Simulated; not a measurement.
The numbers below are computed, except where a source is named.
Ionisation ladder of fluorine, from F I to F IX. Each ion is in the ground configuration listed by NIST, and IE = E(next ion) - E(this ion), with E = 0 for the bare nucleus. Level of theory: non-relativistic Kohn-Sham, BLYP, spin-unpolarised, spherical densities, point nucleus (a radial shooting solver on a logarithmic mesh with Libxc functionals).

species  configuration  IE, Delta-SCF (eV)  -e(HOMO) (eV)  HOMO  <r> HOMO (bohr)  IE, NIST (eV)       kind  error (eV)
F I       [He] 2s2 2p5              19.411         11.131    2p             1.11         17.423       exp.      +1.988
F II      [He] 2s2 2p4              38.419         28.332    2p            0.984         34.971       exp.      +3.448
F III     [He] 2s2 2p3              60.702         49.048    2p            0.896         62.708  semi-emp.      -2.006
F IV      [He] 2s2 2p2              85.911         72.843    2p            0.828          87.18  semi-emp.      -1.264
F V       [He] 2s2 2p1              113.74         99.418    2p            0.772         114.25  semi-emp.        -0.5
F VI          [He] 2s2              157.45         144.00    2s            0.806         157.16       exp.        +0.3
F VII         [He] 2s1              184.10         170.92    2s            0.779         185.19       exp.        -1.1
F VIII            [He]              965.23         900.52    1s            0.174         953.90     theory       +11.3
F IX               1s1              1089.2         1029.9    1s            0.168         1103.1     theory       -13.9

Reference values: NIST Atomic Spectra Database (exp. = measured, semi-emp. = semi-empirical, theory = theoretical value adopted there). Errors are taken from the NIST values before rounding. The ionisation energy per charge of the ion left behind rises most, in proportion, at F VIII ([He]), from 26.300 to 120.65 eV. Against the entries that are not theoretical the mean signed error is +2.3 % and the largest +11.4 %. Spin polarisation and multiplet splitting are left out, so open shells lie too high by an amount that depends on their filling.

Beside tabulated values, note that spin-unpolarised runs miss the spin-polarisation part of the exchange energy of open shells.

Timing: 9 timed runs behind this took 0.02 to 2.8 s of wall time each (median 0.03 s), on one thread (processor not recorded).
